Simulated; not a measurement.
Consider the ligand exchange at the Al–C bond: `[BH2][Al]([CH3])[CH2]C` + NH₃ → `[BH2][Al]([CH3])[NH2]` + ethane.

Computed with an electronic-structure code on PBE0-D4/def2-TZVP structures; ΔE is electronic, products minus reactants. CCSD(T)/CBS adds triple-zeta CCSD(T) − MP2 to the extrapolated MP2 energy (def2 sets, frozen cores). This one scheme is used for every species. Functionals use def2-TZVPP. Each species was taken in one conformer, which may not be the lowest.

CCSD(T)/CBS gives -27.0 kcal/mol.

Question: Another level gave -27.6 kcal/mol. Which?
A. PBE0/def2-TZVPP
B. HF/def2-TZVPP
C. MP2/def2-TZVPP
D. PBE-D4/def2-TZVPP

Answer: C. MP2/def2-TZVPP -27.6, PBE-D4 -25.1, HF/def2-TZVPP -30.3, PBE0 -26.4 kcal/mol.

Largest T1 diagnostic among the species: 0.010.

In def2-TZVPP, CCSD(T) changes the Hartree–Fock value by +3.1 kcal/mol (the triples alone add +0.5 kcal/mol) and MP2 changes it by +2.7 kcal/mol. The D4 term adds +1.0 kcal/mol with B3LYP and +0.6 kcal/mol with PBE0; it sums over pairs of atoms, weighted by their polarisabilities, and B3LYP, whose exchange is more repulsive, gets the larger term.

B3LYP here is the variant with VWN-RPA as its local correlation; programs differ in this.

CCSD(T)/CBS has its own doubt, a few kJ/mol and more with outer-core shells, so smaller differences from it don't rank the levels.

Wall-clock times of runs on species here (4 to 15 atoms): PBE0-D4/def2-TZVPP single point (4 runs), 0.46 to 3.7 s each; CCSD(T)/def2-TZVPP single point (4 runs), 1.6 s to 16 min each. They ran on 2 to 4 threads of various AMD EPYC, Arm Neoverse and Intel Xeon processors (where recorded). Some hosts were shared, so the times are rough. The program was a development build.
